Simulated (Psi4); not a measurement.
H₆Al₂, singlet, at a GFN2-xTB geometry (such geometries of metal compounds can be far from the true shape); CCSD/6-31G* (Psi4).

Here is a job for Psi4.
```
memory 2 GB

molecule {
0 1
Al
Al 1 2.589750
H  1 1.829161 2 44.935173
H  1 1.554371 3 105.430577 2 -70.137508
H  1 1.555343 4 122.632312 3 138.325125
H  2 1.829161 3 79.723226 1 -33.187508
H  2 1.554371 6 105.430576 1 -70.137508
H  2 1.555343 7 122.632312 4 180.000000
}

set basis 6-31g*

energy('ccsd')
print_variables()
```

Output, abridged:

```
   => Loading Basis Set <=

    Name: 6-31G*
    Role: ORBITAL
    Keyword: BASIS

         ---------------------------------------------------------
                                   SCF
               by Justin Turney, Rob Parrish, Andy Simmonett
                          and Daniel G. A. Smith
                              RHF Reference
         ---------------------------------------------------------

  ==> Geometry <==

    Molecular point group: c1
    Full point group: C1

    Geometry (in Angstrom), charge = 0, multiplicity = 1:

       Center              X                  Y                   Z               Mass
    ------------   -----------------  -----------------  -----------------  -----------------
         AL          -0.006963210136     0.003224110111    -1.294875002038    26.981538530000
         AL          -0.006963210136     0.003224110111     1.294874997962    26.981538530000
         H           -0.006963210136     1.295172005332    -0.000000259078     1.007825032230
         H            1.402243022796    -0.649267336936    -1.228077470380     1.007825032230
         H           -0.716268025646     0.331646796944    -2.639537437416     1.007825032230
         H           -0.992148197530    -0.832563158759     0.000000430396     1.007825032230
         H            1.402243110021    -0.649267137414     1.228077357478     1.007825032230
         H           -0.716267929736     0.331646779813     2.639537488117     1.007825032230

  Running in c1 symmetry.

  Rotational constants: A =      1.78325  B =      0.15279  C =      0.14756 [cm^-1]
  Rotational constants: A =  53460.50487  B =   4580.45930  C =   4423.59791 [MHz]
  Nuclear repulsion =   78.026721045303489

  Charge       = 0
  Multiplicity = 1
  Electrons    = 32
  Nalpha       = 16
  Nbeta        = 16

  ==> Algorithm <==

  SCF Algorithm Type is PK.
  DIIS enabled.
  MOM disabled.
  Fractional occupation disabled.
  Guess Type is SAD.
  Energy threshold   = 1.00e-08
  Density threshold  = 1.00e-08
  Integral threshold = 1.00e-12

  ==> Primary Basis <==

  Basis Set: 6-31G*
    Blend: 6-31G*
    Number of shells: 28
    Number of basis functions: 50
    Number of Cartesian functions: 50
    Spherical Harmonics?: false
    Max angular momentum: 2

  ==> Integral Setup <==

  Using in-core PK algorithm.
   Calculation information:
      Number of atoms:                   8
      Number of AO shells:              28
      Number of primitives:             78
[...]
  @RHF Final Energy:  -487.25341160199866
    Total Energy =                       -487.2534116019986641
[...]
     9        -0.173459644241841    3.539e-06    0.009692    0.029200    0.029200    0.135755
    10        -0.173459673818922    1.267e-06    0.009692    0.029200    0.029200    0.135755
    11        -0.173459675484896    3.355e-07    0.009692    0.029200    0.029200    0.135755
    12        -0.173459674555099    1.261e-07    0.009692    0.029200    0.029200    0.135755
    13        -0.173459678082523    4.373e-08    0.009692    0.029200    0.029200    0.135755

    Iterations converged.

    Largest TIA Amplitudes:
             13   2         0.0208702212
             11   1         0.0187720872
             11   5         0.0172323401
             14   3        -0.0145977700
             12   4        -0.0144051089
             13  12         0.0143928429
             10   9         0.0133133445
             12   3         0.0103402321
             11  13         0.0097788454
             14   4        -0.0087422590

    Largest TIjAb Amplitudes:
     13  13   2   2        -0.0232654578
     15  15   5   5        -0.0221684307
     15  15   9   9        -0.0219827718
     13  13  26  26        -0.0217201594
     13  13   0   0        -0.0208792775
     12  12   9   9        -0.0193902334
     13  13  11  11        -0.0191902942
     11  11   1   1        -0.0188757928
     14  14   9   9        -0.0188561523
     13  13   9   9        -0.0188438955

    SCF energy       (wfn)                    = -487.253411601998664
    Reference energy (file100)                = -487.253411601999233

    Opposite-spin MP2 correlation energy      =   -0.119161626879812
    Same-spin MP2 correlation energy          =   -0.016303896352096
    Singles MP2 correlation energy            =   -0.000000000000000
    MP2 correlation energy                    =   -0.135465523231908
      * MP2 total energy                      = -487.388877125231147

    Opposite-spin CCSD correlation energy     =   -0.154551205018011
    Same-spin CCSD correlation energy         =   -0.018908473064512
    Singles CCSD correlation energy           =    0.000000000000000
    CCSD correlation energy                   =   -0.173459678082523
      * CCSD total energy                     = -487.426871280081741

  Variable Map:
  ----------------------------------------------------------------------------
[...]
  Array Variable Map:
  ----------------------------------------------------------------------------
[...]
[...]
```
